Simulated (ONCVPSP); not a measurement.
Pseudopotential generation for Te (Z = 52): ONCV, PBE, fully relativistic.

- Element: tellurium
- Generator: ONCVPSP 4.0.1
- Type: optimised norm-conserving Vanderbilt (ONCV)
- Functional: PBE
- Relativity: fully relativistic
- Frozen core: [Kr] 4d10
- Valence charge: 6
- Reference configuration: 5s2 5p3.75 (charge +0.25)
- Partial waves: 5s: rc 1.95 bohr, ncon 4, nbas 8, qcut 4.3 1/bohr, local; 5p: rc 1.75 bohr, ncon 5, nbas 9, qcut 3.8 1/bohr, 3 projectors, debl 0.6 Ha
- Local potential: the s channel
- Core correction: none

Open shells are filled in proportion to 2j + 1.

(1) Is a potential produced?

Answers

(1) No. ONCVPSP 4.0.1 stopped with "test_data: rc < rc(lloc) for l = 1. Not allowed.": the input breaks a rule of the program: no channel may have a smaller radius than the local channel.

The ONCVPSP run behind this lasted 0.01 s of wall time on one thread (processor not recorded).
